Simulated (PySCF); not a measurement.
# Yb(III) with different ligands

Computed with PySCF 2.14.0, r2SCAN, def2-SVP on the ligands, density fitting, scalar-relativistic core potentials, no spin-orbit coupling, vacuum. The metal has lcecp-1-SVP with ECP59. Each complex is relaxed within the symmetry of a template of the same shape. Distances are means of the shortest metal–ligand contacts, charges and spins Mulliken's; removal energies are rigid, with the ligand's formal charge and no counterpoise, so too large; for an anion taken off a cation in vacuum most of it is the attraction of opposite charges, and multiply charged cations can part far more cheaply with an electron moved from ligand to metal. lcecp potentials hold a fixed number of 4f electrons in the core, out of states, spins and gaps. Ligands: Cp cyclopentadienyl.

Problem. Order these by the energy to remove one first-named ligand, lowest first.
A. Yb(OH)3
B. Yb(Cp)3
C. Yb(NO2)3
D. Yb(CH3)3

Solution. B (7.99), D (9.66), C (9.97), A (11.57).

Problem. What else do they give?

Solution. 
```json
{"complex": "Yb(OH)3", "point group": "nearly D3h", "M–first ligand (Å)": "2.008", "charge on M (e)": "1.03", "dipole (D)": "0.07", "removal of one first-named ligand (eV)": "11.57", "unstable modes (below −25 cm⁻¹)": "not given"}
{"complex": "Yb(CH3)3", "point group": "C3", "M–first ligand (Å)": "2.321", "charge on M (e)": "1.04", "dipole (D)": "4.15", "removal of one first-named ligand (eV)": "9.66", "unstable modes (below −25 cm⁻¹)": "not given"}
{"complex": "Yb(Cp)3", "point group": "C3h", "M–first ligand (Å)": "2.651", "charge on M (e)": "0.63", "dipole (D)": "0.00", "removal of one first-named ligand (eV)": "7.99", "unstable modes (below −25 cm⁻¹)": "not given"}
{"complex": "Yb(NO2)3", "point group": "D3", "M–first ligand (Å)": "2.290", "charge on M (e)": "1.24", "dipole (D)": "0.00", "removal of one first-named ligand (eV)": "9.97", "unstable modes (below −25 cm⁻¹)": "not given"}
```

Moved off a saddle point of the template and relaxed again: Yb(CH3)3, Yb(NO2)3. One start shape was tried for each, so a minimum needn't be the lowest isomer.

Timing: 12 timed runs behind this (inputs of 7 to 31 atoms) took 1 s to 6.2 min of wall time each (median 44 s), on 2 to 8 threads of AMD EPYC 9R45 (Zen 5) or Arm Neoverse V1. The hosts were shared, so the times are rough.
